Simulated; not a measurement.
Reactions of `BN(B)C`.

Isolated molecules relaxed with PBE0-D4/def2-TZVP; ΔE leaves out vibrations. CBS: MP2 limit from def2 TZ/QZ plus the TZ coupled-cluster correction, frozen cores. This one scheme is used for every species. Functionals use def2-TZVPP. B3LYP here is the variant with VWN-RPA as its local correlation; programs differ in this. Scalar relativity is left out up to krypton. One conformer a species, not always the lowest.

```json
{"reaction": "`BN(B)C` + `B[SiH2]C` → `B[SiH](C)C` + `BNB`", "CCSD(T)/CBS(def2) (kJ/mol)": "?"}
{"reaction": "`BN(B)C` + `CO[SiH2]N` → `BN[SiH2]OC` + `BNC`", "CCSD(T)/CBS(def2) (kJ/mol)": "-35"}
{"reaction": "`BN(B)C` + `C=N` → `BN=C` + `BNC`", "CCSD(T)/CBS(def2) (kJ/mol)": "-19"}
{"reaction": "`BN(B)C` + `C=C=CN` → `BNC=C=C` + `BNC`", "CCSD(T)/CBS(def2) (kJ/mol)": "?"}
{"reaction": "`BN(B)C` + `CCCCO` → `CCCCOC` + `BNB`", "CCSD(T)/CBS(def2) (kJ/mol)": "4"}
{"reaction": "`BN(B)C` + `N=C(O)[SiH3]` → `B/N=C(/O)[SiH3]` + `BNC`", "CCSD(T)/CBS(def2) (kJ/mol)": "-10"}
{"reaction": "`BN(B)C` + `BC(C)F` → `BC(B)(C)F` + `BNC`", "CCSD(T)/CBS(def2) (kJ/mol)": "95"}
{"reaction": "`BN(B)C` + `OCCO` → `BOCCO` + `BNC`", "CCSD(T)/CBS(def2) (kJ/mol)": "-43"}
{"reaction": "`BN(B)C` + `CC(N)O` → `BNC(C)O` + `BNC`", "CCSD(T)/CBS(def2) (kJ/mol)": "-56"}
{"reaction": "`BN(B)C` + `C[NH][ZnH]` → `B[N](C)[ZnH]` + `BNC`", "CCSD(T)/CBS(def2) (kJ/mol)": "?"}
```

(1) Fill in the missing values. (An estimate is asked.)

Largest T1 diagnostic: 0.016, for `BN=C`.

## Answers

(1) The program gave: `BN(B)C` + `B[SiH2]C` → `B[SiH](C)C` + `BNB`: -74.5 kJ/mol; `BN(B)C` + `C=C=CN` → `BNC=C=C` + `BNC`: -56.8 kJ/mol; `BN(B)C` + `C[NH][ZnH]` → `B[N](C)[ZnH]` + `BNC`: -65.9 kJ/mol.

Wall times of runs on species here (5 to 18 atoms): PBE0-D4/def2-TZVPP single point (23 runs), 0.8 to 4.7 s each on 2 to 4 threads, plus one NVIDIA H100 GPU for one of the runs; PBE0-D4/def2-TZVP vibrational analysis (14 runs), 11 s to 3.7 min each on 2 to 4 threads. They ran on various AMD EPYC, Arm Neoverse and Intel Xeon processors (where recorded). Some hosts and some GPUs were shared with other jobs. The program was a development build.
